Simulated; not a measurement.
Species: Pm+. Configuration: [Xe] 4f5 6s1.

Calculated with a radial shooting solver on a logarithmic mesh with Libxc functionals: scalar-relativistic Kohn-Sham, SCAN, spin-unpolarised, spherical densities, finite nucleus; meta-GGA in the generalised Kohn-Sham scheme; Fermi nuclear charge, rms radius 4.962 fm.

Energy parts (hartree):
total: -10021.3731
kinetic: 10688.2632
electron-nucleus: -24351.5403
Hartree: 3871.4449
exchange-correlation: -229.5408

Orbitals (lengths in bohr, moments of r in powers of bohr; r(90%) holds 90 % of the orbital's charge):
| orbital | occ. | eigenvalue (hartree) | r(90%) | <r^4> | <r> | <r^2> |
|---|---|---|---|---|---|---|
| 1s | 2 | -1657.178 | 0.0419 | 1.419e-06 | 0.02318 | 0.0007319 |
| 2s | 2 | -270.4020 | 0.153 | 0.0002294 | 0.09890 | 0.01155 |
| 2p | 6 | -241.3516 | 0.142 | 0.0001698 | 0.08710 | 0.009262 |
| 3s | 2 | -59.47102 | 0.381 | 0.009029 | 0.2600 | 0.07726 |
| 3p | 6 | -50.27941 | 0.387 | 0.009471 | 0.2585 | 0.07745 |
| 3d | 10 | -37.70251 | 0.369 | 0.007732 | 0.2363 | 0.06570 |
| 4s | 2 | -12.13410 | 0.851 | 0.2286 | 0.5929 | 0.3965 |
| 4p | 6 | -9.10188 | 0.913 | 0.3006 | 0.6278 | 0.4480 |
| 4d | 10 | -4.81268 | 1.04 | 0.4971 | 0.6890 | 0.5510 |
| 5s | 2 | -1.80575 | 2.08 | 8.123 | 1.442 | 2.338 |
| 5p | 6 | -1.08026 | 2.47 | 16.26 | 1.686 | 3.228 |
| 6s | 1 | -0.30411 | 5.81 | 484.9 | 4.024 | 18.14 |
| 4f | 5 | -0.28811 | 1.86 | 8.264 | 1.052 | 1.533 |

The highest occupied level is 4f at -7.840 eV. For comparison, the ionisation energy in NIST's Atomic Spectra Database is 10.94 eV (semi-empirical). In exact Kohn-Sham theory the highest level is minus the ionisation energy, but local and semilocal functionals leave it too shallow, through self-interaction and a potential that decays too fast; potentials with the right tail come closer. The density falls to 0.001 e/bohr^3 at r = 4.60 bohr.

Beside tabulated values, note that spin-unpolarised runs miss the spin-polarisation part of the exchange energy of open shells.

The calculation behind this took 0.64 s (wall time) on one thread (processor not recorded).
